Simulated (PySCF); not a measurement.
Molfile (atoms numbered from 1):
```
C7H7F3
     RDKit          3D

 17 16  0  0  0  0  0  0  0  0999 V2000
    2.5273   -1.6563    0.9441 C   0  0  0  0  0  0  0  0  0  0  0  0
    1.4046   -0.9873    0.6815 C   0  0  0  0  0  0  0  0  0  0  0  0
    1.2269   -0.2894   -0.5644 C   0  0  0  0  0  0  0  0  0  0  0  0
    0.2019    0.4337   -1.0536 C   0  0  0  0  0  0  0  0  0  0  0  0
   -1.1057    0.7898   -0.5393 C   0  0  0  0  0  0  0  0  0  0  0  0
   -1.9361    1.5538   -1.2583 C   0  0  0  0  0  0  0  0  0  0  0  0
   -1.5814    0.3165    0.8113 C   0  0  0  0  0  0  0  0  0  0  0  0
   -1.6192   -1.0246    0.9128 F   0  0  0  0  0  0  0  0  0  0  0  0
   -0.8142    0.7632    1.8228 F   0  0  0  0  0  0  0  0  0  0  0  0
   -2.8258    0.7309    1.0990 F   0  0  0  0  0  0  0  0  0  0  0  0
    2.6707   -2.1809    1.8720 H   0  0  0  0  0  0  0  0  0  0  0  0
    3.3390   -1.7017    0.2359 H   0  0  0  0  0  0  0  0  0  0  0  0
    0.6257   -0.9746    1.4229 H   0  0  0  0  0  0  0  0  0  0  0  0
    2.0871   -0.3689   -1.2201 H   0  0  0  0  0  0  0  0  0  0  0  0
    0.3503    0.8552   -2.0407 H   0  0  0  0  0  0  0  0  0  0  0  0
   -1.6453    1.9170   -2.2281 H   0  0  0  0  0  0  0  0  0  0  0  0
   -2.9127    1.8355   -0.9079 H   0  0  0  0  0  0  0  0  0  0  0  0
  1  2  2  0
  2  3  1  0
  3  4  2  0
  4  5  1  0
  5  6  2  0
  5  7  1  0
  7  8  1  0
  7  9  1  0
  7 10  1  0
  1 11  1  0
  1 12  1  0
  2 13  1  0
  3 14  1  0
  4 15  1  0
  6 16  1  0
  6 17  1  0
M  END
```

- geometry from GFN2-xTB
- shieldings: GIAO PBE0/pcSseg-1
- run in PySCF
- single conformer, equivalent nuclei averaged, gas phase, non-relativistic

δ = σ(ref) − σ, references computed at the same level: 13C (186.93 ppm), 1H (31.72 ppm) against TMS; 19F (170.95 ppm) against CFCl3.

| atoms | nucleus | count | Hirshfeld charge | δ (ppm) |
| --- | --- | --- | --- | --- |
| C1 | 13C | 1 | -0.08 | ? |
| H14 | 1H | 1 | 0.05 | ? |
| F8/F9/F10 | 19F | 3 | -0.08 | -76.8 |
| C7 | 13C | 1 | 0.27 | 133.0 |
| H17 | 1H | 1 | 0.05 | ? |
| H12 | 1H | 1 | 0.05 | 5.69 |
| C2 | 13C | 1 | -0.05 | 142.2 |
| H11 | 1H | 1 | 0.05 | 5.76 |
| C6 | 13C | 1 | -0.08 | 132.2 |
| H13 | 1H | 1 | 0.02 | 7.58 |
| H16 | 1H | 1 | 0.06 | 5.78 |
| H15 | 1H | 1 | 0.05 | 6.07 |
| C3 | 13C | 1 | -0.04 | 140.3 |
| C5 | 13C | 1 | -0.03 | ? |
| C4 | 13C | 1 | -0.06 | ? |

**Question.** Estimate the values marked ?.

**Answer.** 
- C5: 144.2 ppm, fully substituted alkene carbon; as expected for a trigonal carbon in a double bond
- C1: 132.5 ppm, terminal =CH2 carbon; the olefinic region
- C4: 128.7 ppm, alkene CH; the olefinic region
- H14: 6.31 ppm, hydrogen on an alkene CH; attached to an sp2 carbon and in the plane of the double bond
- H17: 6.26 ppm, hydrogen on a terminal =CH2 carbon; attached to an sp2 carbon and in the plane of the double bond

Shifts are as computed. Against solution values, carbons near 30 ppm lie about +3 ppm off and those near 130 ppm about +5 ppm. Of 1211 compounds with measured shifts, 218 miss one by over three times the rms of a fit or turn the order of signals round; such compounds aren't used in these exercises. Unscaled 19F shifts against computed CFCl3 carry errors that often reach 10 to 50 ppm.

Cost: the PBE0/pcSseg-1 NMR shielding run behind this (17 atoms in its input) needed 81 s on one thread of Arm Neoverse N1, with a peak memory of 0.94 GiB. The host was shared with other jobs.
